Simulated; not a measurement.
A geometry optimisation was started from the structure below. Pb3S3, start arrangement: ladder, atoms in the order Pb-S-Pb-S-Pb-S.

```xyz
6

Pb    -1.3074    -2.6148     0.0000
S      1.3074    -2.6148     0.0000
Pb     1.3074     0.0000     0.0000
S     -1.3074     0.0000     0.0000
Pb    -1.3074     2.6148     0.0000
S      1.3074     2.6148     0.0000
```
Charge 0, spin multiplicity 1.

Question: What does the optimisation end at, by PBE0-D3(BJ)/def2-TZVP with def2 ECPs, restricted?

Answer: After 6 energy evaluations the energy has fallen by 0.74 eV and the network of the start is kept, and the end is planar, 7 bonds (2 Pb with 2 neighbours, 1 Pb with 3 neighbours, 2 S with 2 neighbours, 1 S with 3 neighbours). The end point (C2v): first-order saddle, 58i cm⁻¹. The lowest imaginary mode moves mainly S2, S6. The symmetry of the start probably held the run here.
Pushed off the saddle, the structure relaxes by a further 0.80 eV and now the bonds are those of the previous point: three-dimensional, 7 bonds (2 Pb with 2 neighbours, 1 Pb with 3 neighbours, 2 S with 2 neighbours, 1 S with 3 neighbours) (now against before: sorted bond angles differing by up to 71°). The end point (Cs): minimum.

Final geometry:
```xyz
6

Pb    -1.2053    -2.1795    -0.4090
S      1.2130    -1.9849    -0.7371
Pb     1.3926     0.0000     0.9713
S     -1.4079     0.0000     1.0571
Pb    -1.2053     2.1795    -0.4090
S      1.2130     1.9849    -0.7371
```

Another start of this set ends 0.337 eV lower at this level (three-dimensional, 8 bonds (1 Pb with 2 neighbours, 2 Pb with 3 neighbours, 1 S with 2 neighbours, 2 S with 3 neighbours); C2v). Spin–orbit coupling is left out, which matters for heavy atoms. The multiplicity was held at 1; other spin states were not compared, and one may lie lower. Bonds are judged by distance (1.2 times the sum of covalent radii, 1.32 for bridging hydrogen, 1.5 where pieces are held stiffly; atoms across a flat four-ring of two O, N, S or halogen bridges, and doubly bridged s-block atoms, are not joined).
